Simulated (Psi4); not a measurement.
Input for Psi4:
```
memory 2 GB

molecule {
0 2
  C     0.01137253    0.00043044    0.89107543
  C     0.06264617   -0.66008582   -0.41729858
  C     0.04247067    0.66144996   -0.41767946
  H    -0.79304238   -0.01164344    1.60888743
  H     0.07098274   -1.56700412   -0.97228411
  H     0.02312338    1.56788010   -0.97318762
}

set basis aug-cc-pvtz
set reference uhf
set freeze_core true

energy('mp2')
print_variables()
```

Q: What is the computed number of basis functions (Psi4 with MP2/aug-cc-pVTZ)?

A: 207

Q: What is the computed SCF-reference <S^2> (MP2/aug-cc-pVTZ)?

A: 0.762

Q: Give the nuclear repulsion energy at this geometry.

A: 57.9584 Eh

The <S^2> belongs to the state on which the SCF converged, which isn't shown to be the lowest.
